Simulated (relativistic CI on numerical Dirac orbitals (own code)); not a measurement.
What each ingredient does to the levels of Mc58+

Base calculation: Dirac-Coulomb-Breit CI, orbitals from a KLI potential per configuration, a model potential for QED, unscaled Slater integrals.

Configuration list (outside the closed core [Ar] 3d10): 4s2.4p6.4d10.4f11, 4s2.4p6.4d9.4f12, 4s2.4p6.4d8.4f13, 4s2.4p6.4d10.4f10.5s, 4s2.4p6.4d10.4f9.5s2, 4s2.4p5.4d10.4f12, 4s2.4p6.4d10.4f10.5p, 4s2.4p6.4d10.4f9.5s.5p, 4s2.4p6.4d9.4f11.5s, 4s2.4p6.4d9.4f10.5s2, 4s2.4p4.4d10.4f13, 4s2.4p6.4d10.4f10.5d, 4s2.4p6.4d10.4f9.5p2, 4s.4p6.4d10.4f12, 4s2.4p5.4d9.4f13, 4s2.4p6.4d10.4f10.6s, 4p6.4d10.4f13, 4s.4p6.4d9.4f13, 4s.4p5.4d10.4f13, 4s.4p6.4d10.4f11.5s, 4p6.4d10.4f12.5s, 4p6.4d10.4f12.5p, 4p6.4d10.4f11.5s2. Levels of other configurations are missing.

Variants: (1) valence Slater integrals scaled by 0.9; (2) only the first configuration. Shifts of the energy above 4s2.4p6.4d10.4f11 4I°_15/2, in eV, for the lowest level and the first level of each name with at least 55 % of one term (blank where a level changes its place among those of its configuration and J or its character, or is not in the variant):

```tsv
Level	Base	Δ(1)	Δ(2)
4s2.4p6.4d10.4f11 4I°_15/2	0.000	0.000	0.000
4s2.4p6.4d10.4f11 2D°_5/2	18.624	-1.632	+0.839
4s2.4p6.4d10.4f11 4I°_13/2	43.230	+0.218	-0.023
4s2.4p6.4d10.4f11 4F°_7/2	51.435	-0.521	+0.359
4s2.4p6.4d10.4f11 4G°_9/2	55.512	-0.899	+0.377
4s2.4p6.4d10.4f11 2P°_1/2	58.323	-1.130	+0.883
4s2.4p6.4d10.4f11 2I°_13/2	59.068	-1.380	+0.233
4s2.4p6.4d10.4f11 2L°_17/2	61.049	-1.704	-0.123
4s2.4p6.4d10.4f11 4D°_7/2	62.746	-1.529	+0.576
4s2.4p6.4d10.4f11 2G°_7/2	75.134	-2.865	+0.661
4s2.4p6.4d10.4f11 4I°_11/2	89.720	+0.092	+0.072
4s2.4p6.4d10.4f11 2K°_13/2	99.663	-0.975	+0.101
4s2.4p6.4d10.4f11 2L°_15/2	104.165	-1.463	-0.087
4s2.4p6.4d10.4f11 4D°_1/2	106.865	-1.473	+0.685
4s2.4p6.4d9.4f12 4K_17/2	530.517	+1.446	
4s2.4p6.4d9.4f12 4H_13/2	533.267	+1.204	
4s2.4p6.4d9.4f12 4I_15/2	540.012	+0.473
```

At this charge energies of transitions that change n are usually good to better than 1 %, and those within a shell (Δn = 0) to a few per cent.

Ionisation energy from the two ground configurations alone: base 3644.47 eV.

LS names give the leading component of a level, which can be under half, so a name can repeat, a term be missing and a line seem to break the LS rules.

Cost: 3 timed runs behind this needed 0.09 to 18 s of wall time each, on one thread (processor not recorded).
